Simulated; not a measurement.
Input (CCSD(T)/aug-cc-pVDZ):

Input:
```yaml
crystal:
  periodic: [false, false, false]
  atoms:
    - {symbol: F, position_ang: [-0.65681637, 1.44045879, 0.01880877]}
    - {symbol: H, position_ang: [-1.43012142, 1.81020578, -0.48448045]}
    - {symbol: O, position_ang: [0.46308757, -0.79447366, -0.13146539]}
    - {symbol: H, position_ang: [0.20193641, -1.41812017, 0.62624811]}
    - {symbol: H, position_ang: [1.46894481, -0.68359994, -0.22984102]}
    - {symbol: O, position_ang: [2.99200354, -0.59664368, -0.40504062]}
    - {symbol: H, position_ang: [3.44807134, -0.94368410, -1.18083338]}
    - {symbol: H, position_ang: [3.56580657, 0.06318740, 0.00135754]}
    - {symbol: O, position_ang: [-2.56830924, 2.32024000, -1.22297436]}
    - {symbol: H, position_ang: [-2.41858008, 2.97822759, -1.91308911]}
    - {symbol: H, position_ang: [-3.35212460, 2.59114404, -0.72903590]}
    - {symbol: O, position_ang: [-0.23822829, -2.40963822, 1.71402199]}
    - {symbol: H, position_ang: [-0.62408903, -3.27483033, 1.53507441]}
    - {symbol: H, position_ang: [-0.11345104, -2.33074870, 2.66642774]}
    - {symbol: H, position_ang: [-0.02347448, 0.08821368, -0.09743991]}
basis:
  gaussian:
    orbitals: aug-cc-pVDZ
total_charge: 1
magnetization: {spin_polarized: false}
correlation: {method: ccsd_t, electrons: outside_noble_gas}
output: {forces: true}
```

Output:

```
Functional definition: HF
integrals: 0.99 GiB planned
1915 factors; integrals over basis functions are off by at most 7.2e-4 eV
0.89 GiB of device memory are held for the factors and their scratch space
mean field: 1.11 GiB planned
mean field evaluation 1: about -10999.9382 eV, gradient 7.7e1 eV
mean field evaluation 2: about -10999.9367 eV, gradient 7.7e1 eV
mean field evaluation 4: about -11009.5718 eV, gradient 3.5e0 eV
mean field evaluation 8: about -11009.6121 eV, gradient 6.3e-2 eV
mean field evaluation 16: about -11009.6087 eV, gradient 1.2e0 eV
mean field -11009.61216830 eV, -404.5957846019 hartree, gradient 1.8e-6 eV, S^2 0.000000; 0 other end points of the search recorded, 0 dependent functions left out
5 core orbitals not correlated
reference -11009.61216830 eV, -404.5957846019 hartree; 20, 20 occupied and 180, 180 virtual orbitals, 1915 factors
densities: 9.67 GiB planned
second order -30.31250400 eV of doubles, -0.00000000 eV of singles
coupled cluster: 6.54 GiB planned
cycle   1  -30.50266848 eV  change   -1.9e-1 eV  update   1.1e-1
cycle   2  -31.08195940 eV  change   -5.8e-1 eV  update   2.8e-2
cycle   3  -31.23446003 eV  change   -1.5e-1 eV  update   1.4e-2
cycle   4  -31.22552472 eV  change    8.9e-3 eV  update   2.4e-3
cycle   5  -31.22383406 eV  change    1.7e-3 eV  update   8.8e-4
cycle   6  -31.22457070 eV  change   -7.4e-4 eV  update   2.4e-4
cycle   7  -31.22450199 eV  change    6.9e-5 eV  update   8.0e-5
cycle   8  -31.22441636 eV  change    8.6e-5 eV  update   2.8e-5
cycle   9  -31.22440466 eV  change    1.2e-5 eV  update   1.2e-5
perturbative correction -0.74695816 eV, -0.0274502059 hartree
the calculation of the forces begins
0.89 GiB of device memory are held for the factors and their scratch space
Total energy: -11041.58353112 eV, -405.7707105145 hartree
Atom 0 at    -0.656816     1.440459     0.018809 Å, force    -0.186078     0.157510    -0.086326 eV/Å
Atom 1 at    -1.430121     1.810206    -0.484480 Å, force     0.239437    -0.112458     0.150706 eV/Å
Atom 2 at     0.463088    -0.794474    -0.131465 Å, force    -0.008238    -0.036569    -0.039607 eV/Å
Atom 3 at     0.201936    -1.418120     0.626248 Å, force     0.095274     0.197345    -0.127547 eV/Å
Atom 4 at     1.468945    -0.683600    -0.229841 Å, force    -0.232708     0.019730     0.081681 eV/Å
Atom 5 at     2.992004    -0.596644    -0.405041 Å, force    -0.166922    -0.105124     0.084100 eV/Å
Atom 6 at     3.448071    -0.943684    -1.180833 Å, force     0.126270     0.022399    -0.080737 eV/Å
Atom 7 at     3.565807     0.063187     0.001358 Å, force     0.125822     0.073087    -0.018593 eV/Å
Atom 8 at    -2.568309     2.320240    -1.222974 Å, force     0.054574    -0.219610    -0.028173 eV/Å
Atom 9 at    -2.418580     2.978228    -1.913089 Å, force    -0.055903     0.133828    -0.038671 eV/Å
Atom 10 at    -3.352125     2.591144    -0.729036 Å, force    -0.092118     0.119390     0.005068 eV/Å
Atom 11 at    -0.238228    -2.409638     1.714022 Å, force     0.027493     0.128994    -0.140825 eV/Å
Atom 12 at    -0.624089    -3.274830     1.535074 Å, force    -0.045887    -0.125732     0.067189 eV/Å
Atom 13 at    -0.113451    -2.330749     2.666428 Å, force    -0.013286    -0.066566     0.126110 eV/Å
Atom 14 at    -0.023474     0.088214    -0.097440 Å, force     0.132270    -0.186225     0.045626 eV/Å
Dipole moment:     0.112703    -0.117679     0.038815 e Å
```

It need not be the lowest isomer of its formula.
